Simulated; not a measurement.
Values are calculated unless marked as measured or tabulated.
Q: These are the eigenvalues of the occupied orbitals of an atom or ion with whole-number occupations (Ry). Level of theory: scalar-relativistic Kohn-Sham, BLYP, spin-polarised, spherical densities, finite nucleus; Fermi nuclear charge, rms radius of each element as measured or else 0.836 A^(1/3) + 0.57 fm (a radial shooting solver on a logarithmic mesh with Libxc functionals).

orbital  eigenvalue
1s down   -12824.76
1s up     -12824.76
2s up     -2585.440
2s down   -2585.434
2p up     -1998.264
2p down   -1998.257
3s up     -704.9781
3s down   -704.8488
3p up     -547.3859
3p down   -547.2430
3d up     -444.0049
3d down   -443.8893
4s up     -215.4156
4s down   -215.3336
4p up     -164.2389
4p down   -164.1715
4d up     -124.8417
4d down   -124.7640
4f up     -87.26353
4f down   -87.13972
5s up     -72.32597
5s down   -71.96592
5p up     -55.16572
5p down   -54.73041
5d up     -40.65744
5d down   -40.20022
6s up     -29.58801
6s down   -29.29612
5f up     -26.91292
6p up     -23.83671
6p down   -23.63609

Which element is it, and in what charge state? The configuration may be excited. Open shells, if any, are filled with parallel spins first.

A: Z = 108, hassium, charge +16: Hs16+ in [Rn] 5f6. The list shows which subshells hold electrons but not how many an open one holds; the 1s level, -6412.4 hartree, gives Z - s = 113.2 by -(Z - s)^2/2, which with screening and relativity narrows Z to a few neighbours, and the depths of the outer levels then fix element, charge and occupations together.

Run time: the run behind this took 0.49 s of wall time on one thread (processor not recorded).
